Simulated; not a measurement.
Results of a calculation; reference values are marked as such.
N I, configuration 1s1 2s2 2p3 3p1 (not the ground configuration). Code: a radial shooting solver on a logarithmic mesh with Libxc functionals. Model: Dirac Kohn-Sham, exchange-only B88, spin-unpolarised, spherical densities, finite nucleus; open shells fill j = l - 1/2 first; Fermi nuclear charge, rms radius 2.5582 fm.

Unscreened Slater integrals over Kohn-Sham orbitals (hartree). Large and small components are both included. Empty in this configuration: 3p3/2.

\begin{tabular}{lr}
integral & value \\ \hline
F0(3p1/2,3p1/2) & 0.13455 \\
F0(3p1/2,2p3/2) & 0.18352 \\
G2(3p1/2,2p3/2) & 0.0065179 \\
F0(3p1/2,2p1/2) & 0.18354 \\
G0(3p1/2,2p1/2) & 0.0070843 \\
F0(3p1/2,2s1/2) & 0.18290 \\
G1(3p1/2,2s1/2) & 0.0055494 \\
F0(3p1/2,3p3/2) & 0.13451 \\
G2(3p1/2,3p3/2) & 0.067897 \\
F0(2p3/2,2p3/2) & 0.82869 \\
F2(2p3/2,2p3/2) & 0.37596 \\
F0(2p3/2,2p1/2) & 0.82918 \\
G2(2p3/2,2p1/2) & 0.37605 \\
F0(2p3/2,2s1/2) & 0.80313 \\
G1(2p3/2,2s1/2) & 0.48042 \\
F0(2p3/2,3p3/2) & 0.18341 \\
F2(2p3/2,3p3/2) & 0.018803 \\
G0(2p3/2,3p3/2) & 0.0070820 \\
G2(2p3/2,3p3/2) & 0.0065195 \\
F0(2p1/2,2p1/2) & 0.82967 \\
F0(2p1/2,2s1/2) & 0.80355 \\
G1(2p1/2,2s1/2) & 0.48047 \\
F0(2p1/2,3p3/2) & 0.18342 \\
G2(2p1/2,3p3/2) & 0.0065175 \\
F0(2s1/2,2s1/2) & 0.78785 \\
F0(2s1/2,3p3/2) & 0.18279 \\
G1(2s1/2,3p3/2) & 0.0055573 \\
F0(3p3/2,3p3/2) & 0.13446 \\
F2(3p3/2,3p3/2) & 0.067879 \\
\end{tabular}

The run behind this took 0.07 s on one thread (processor not recorded).
